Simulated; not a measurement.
Reaction (formal exchange of groups at the Al–C bond): `[CH3][AlH][CH2]S` + `[OH][SnH2][F]` → `[CH3][AlH][SnH2][OH]` + `FCS`

Computed with an electronic-structure code on PBE0-D4/def2-TZVP structures; ΔE is electronic, products minus reactants. CCSD(T)/CBS adds triple-zeta CCSD(T) − MP2 to the extrapolated MP2 energy (def2 sets, frozen cores). DFT in def2-TZVPP. def2 core potentials past Kr. For Sn outer-core shells are correlated without core-valence functions, which leaves a few kJ/mol of doubt a bond. One conformer a species, not always the lowest. Close contacts that the SMILES don't draw, and that count in the energies: S···Al 2.50 Å in `[CH3][AlH][CH2]S`.

```json
{"level": "ωB97M-V", "ΔE (kJ/mol)": "124.2"}
{"level": "PBE0", "ΔE (kJ/mol)": "110.9"}
{"level": "HF/def2-TZVPP", "ΔE (kJ/mol)": "105.8"}
{"level": "CCSD(T)/def2-TZVPP", "ΔE (kJ/mol)": "120.7"}
```

(1) What does CCSD(T)/CBS give? (Estimate.)

Largest T1 diagnostic among the species: 0.014.

## Answers

(1) Computed: +125.4 kJ/mol. The listed levels differ from it by -1.2, -14.5, -19.6, -4.7 kJ/mol.

The D4 term adds +4.2 kJ/mol with B3LYP and +2.0 kJ/mol with PBE0; it sums over pairs of atoms, weighted by their polarisabilities, and B3LYP, whose exchange is more repulsive, gets the larger term. In def2-TZVPP, CCSD(T) changes the Hartree–Fock value by +14.9 kJ/mol (the triples alone add +3.9 kJ/mol) and MP2 changes it by +26.0 kJ/mol.

B3LYP here is the variant with VWN-RPA as its local correlation; programs differ in this.

CCSD(T)/CBS has its own doubt, a few kJ/mol and more with outer-core shells, so smaller differences from it don't rank the levels.

Wall-clock times of runs on species here (6 to 11 atoms): PBE0-D4/def2-TZVPP single point (4 runs), 1.4 to 5 s each on 2 to 4 threads; CCSD(T)/def2-TZVPP single point (4 runs), 4.6 s to 8 min each on 2 to 4 threads, plus one NVIDIA H100 GPU for one of the runs. They ran on AMD EPYC 7R13 or Arm Neoverse V1. The hosts and some GPUs were shared, so the times are rough. The program was a development build.
